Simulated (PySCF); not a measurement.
HF2 (SMILES F.[F-]), charge -1, singlet, geometry from GFN2-xTB (in this run its highest filled SCF level lies above zero, so its values depend strongly on the basis, on diffuse functions most of all). Base run: PBE/6-31G (PySCF).

Geometry (Å):
```xyz
3

F      0.0000     0.0000    -1.1407
H      0.0000     0.0000     0.0000
F      0.0000     0.0000     1.1407
```
Charge -1, spin multiplicity 1.
All else is at PySCF's defaults.
Base energy -200.06964 Eh.

The base run was repeated with changes; each row names its change, and settings that it needs were set with it.

```json
[
 {"change": "base", "ΔE vs base (µEh)": "0.0", "SCF cycles": "6", "outcome": "converged"},
 {"change": "init_guess = sap", "ΔE vs base (µEh)": "0.0", "SCF cycles": "6", "outcome": "converged"},
 {"change": "level_shift = 0.1 (with mf.max_cycle = 100)", "ΔE vs base (µEh)": "0.0", "SCF cycles": "7", "outcome": "converged"},
 {"change": "conv_tol = 1e-6", "ΔE vs base (µEh)": "0.0", "SCF cycles": "5", "outcome": "converged"},
 {"change": "level_shift = 1.0 (with mf.max_cycle = 100)", "ΔE vs base (µEh)": "0.0", "SCF cycles": "13", "outcome": "converged"},
 {"change": "level_shift = 0.3 (with mf.max_cycle = 100)", "ΔE vs base (µEh)": "0.0", "SCF cycles": "10", "outcome": "converged"},
 {"change": "solver = newton", "ΔE vs base (µEh)": "0.0", "SCF cycles": "-", "outcome": "converged"},
 {"change": "diis = off (with mf.max_cycle = 100)", "ΔE vs base (µEh)": "-", "SCF cycles": "100", "outcome": "not converged"},
 {"change": "conv_tol = 1e-11", "ΔE vs base (µEh)": "0.0", "SCF cycles": "7", "outcome": "converged"},
 {"change": "init_guess = 1e", "ΔE vs base (µEh)": "0.0", "SCF cycles": "9", "outcome": "converged"},
 {"change": "conv_tol_grad = 1e-3", "ΔE vs base (µEh)": "0.0", "SCF cycles": "6", "outcome": "converged"},
 {"change": "init_guess = huckel", "ΔE vs base (µEh)": "0.0", "SCF cycles": "7", "outcome": "converged"},
 {"change": "conv_tol = 1e-12", "ΔE vs base (µEh)": "0.0", "SCF cycles": "8", "outcome": "converged"}
]
```
